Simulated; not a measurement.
An input meant for V2S⁺ (charge 1, doublet).

```yaml
crystal:
  periodic: [false, false, false]
  atoms:
    - {symbol: V, position_ang: [-1.734437, -1.226538, 0.502202]}
    - {symbol: V, position_ang: [1.806570, 1.279678, -0.523113]}
    - {symbol: S, position_ang: [-0.072123, -0.053140, 0.020902]}
basis:
  gaussian: {orbitals: "6-31G*", fitting: {mean_field: def2-universal-jkfit}}
total_charge: 1
magnetization: {spin_polarized: true, initial_magnetization: 1}
hamiltonian: {xc: {name: HF}}
correlation: {method: mp2, frozen_orbitals: {V: 9}}
scf: {lower_state_search: full}
output: {forces: true}
```

```sh
$ dft run in.yaml --threads 4 --pin off --events-out ev --progress --plain --max-ram 3916MiB
```

It prints (some lines left out):

```
Functional definition: HF
Error: "frozen_orbitals" has no count for S
```

Problem. What is wrong with this run?

Solution. Frozen orbitals are typed for one element alone, and the program wants a count for each (the count typed has to fit that element's core, too). The input was rejected before any iteration.

Timing: the run behind this (3 atoms in its input) lasted 0.05 s of wall time on 4 threads of Arm Neoverse V1. The host was shared with other jobs. The program was a development build.
